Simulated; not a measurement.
Consider the ligand exchange at the Si–C bond: `O[SiH2]C([SiH3])Cl` + `OC(O)=S` → `OC(=S)O[SiH3]` + `O[SiH2]CCl`.

Computed with an electronic-structure code on PBE0-D4/def2-TZVP structures; ΔE is electronic, products minus reactants. CBS: MP2 limit from def2 TZ/QZ plus the TZ coupled-cluster correction, frozen cores. One conformer a species, not always the lowest.

| species | MP2/def2-QZVPP energy (Eh) |
| --- | --- |
| `O[SiH2]C([SiH3])Cl` | -1155.26783 |
| `OC(O)=S` | -587.26880 |
| `OC(=S)O[SiH3]` | -877.55492 |
| `O[SiH2]CCl` | -865.01854 |

**Question.** Work out ΔE.

**Answer.** ΔE = (-877.55492) + (-865.01854) − (-1155.26783) − (-587.26880) = -0.03683 Eh = -96.7 kJ/mol. CCSD(T)/CBS gives -94.9 kJ/mol.

Largest T1 diagnostic among the species: 0.016.

The D4 term adds +3.0 kJ/mol with B3LYP and +1.8 kJ/mol with PBE0; it sums over pairs of atoms, weighted by their polarisabilities, and B3LYP, whose exchange is more repulsive, gets the larger term. From PBE to PBE0 (25 % exact exchange), in def2-TZVPP and without D4, ΔE moves by −4.2 kJ/mol. In def2-TZVPP, CCSD(T) changes the Hartree–Fock value by +17.3 kJ/mol (the triples alone add +2.2 kJ/mol) and MP2 changes it by +15.8 kJ/mol.

B3LYP here is the variant with VWN-RPA as its local correlation; programs differ in this.

Wall-clock times of runs on species here (6 to 12 atoms): PBE0-D4/def2-TZVPP single point (4 runs), 1.2 to 4.5 s each; CCSD(T)/def2-TZVPP single point (4 runs), 15 s to 2.4 min each. They ran on 2 to 4 threads of various Arm Neoverse and Intel Xeon processors. The hosts were shared, so the times are rough. The program was a development build.
